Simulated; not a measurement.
Reactions of `O[SiH2]O[SiH2]O`.

Calculated with an electronic-structure code (gas phase, PBE0-D4/def2-TZVP geometries, no zero-point term in ΔE). CCSD(T)/CBS is the MP2 limit (def2-TZVPP, def2-QZVPP) plus CCSD(T) − MP2 in def2-TZVPP, frozen cores. This one scheme is used for every species. Double bonds are as drawn, so ΔE can hold a change between cis and trans. DFT in def2-TZVPP. B3LYP here is the variant with VWN-RPA as its local correlation; programs differ in this. No spin–orbit coupling; open shells (•) take unrestricted orbitals. def2 core potentials past Kr. For Br, Ge, I outer-core shells are correlated without core-valence functions, which leaves a few kJ/mol of doubt a bond. Scalar relativity is left out up to krypton. Each species was taken in one conformer, which may not be the lowest.

```tsv
reaction	CCSD(T)/CBS(def2) (kcal/mol)
`O[SiH2]O[SiH2]O` + `[SiH3]`• → `O[SiH]O[SiH2]O`• + SiH₄	3.2
`O[SiH2]O[SiH2]O` + CH₄ → `C[SiH2]O[SiH2]O` + H₂O	?
`O[SiH2]O[SiH2]O` → `[OH]`• + `O[SiH2]O[SiH2]`•	137.1
`O[SiH2]O[SiH2]O` + `C[SiH2]NCO` → `OCN[SiH2]O` + `C[SiH2]O[SiH2]O`	?
`O[SiH2]O[SiH2]O` + `[GeH3][CH2]Br` → `O[SiH2]CBr` + `O[SiH2][O][GeH3]`	18.0
`O[SiH2]O[SiH2]O` + HI → `O[SiH2]I` + `O[SiH2]O`	8.1
`O[SiH2]O[SiH2]O` + H–F → `O[SiH2]F` + `O[SiH2]O`	-5.7
`O[SiH2]O[SiH2]O` + `F[C](F)F`• → `O[SiH]O[SiH2]O`• + trifluoromethane	-14.0
`O[SiH2]O[SiH2]O` + HCl → `O[SiH2]O[SiH2]Cl` + H₂O	-0.5
`O[SiH2]O[SiH2]O` + `[SiH3]/C=[CH]/[GeH3]` → `O[SiH2]/C=C/[SiH3]` + `O[SiH2][O][GeH3]`	?
```

**Question.** Fill in the missing values. (An estimate is asked.)

**Answer.** The program gave: `O[SiH2]O[SiH2]O` + CH₄ → `C[SiH2]O[SiH2]O` + H₂O: +26.1 kcal/mol; `O[SiH2]O[SiH2]O` + `C[SiH2]NCO` → `OCN[SiH2]O` + `C[SiH2]O[SiH2]O`: -0.4 kcal/mol; `O[SiH2]O[SiH2]O` + `[SiH3]/C=[CH]/[GeH3]` → `O[SiH2]/C=C/[SiH3]` + `O[SiH2][O][GeH3]`: +18.8 kcal/mol.

Largest T1 diagnostic: 0.015, for `[SiH3]`•.

Wall-clock times of runs on species here (2 to 14 atoms): PBE0-D4/def2-TZVPP single point (25 runs), 0.15 to 14 s each; PBE0-D4/def2-TZVP vibrational analysis (21 runs), 0.8 s to 2.9 min each. They ran on 2 to 4 threads of various AMD EPYC, Arm Neoverse and Intel Xeon processors (where recorded). Some hosts were shared, and the program was a development build.
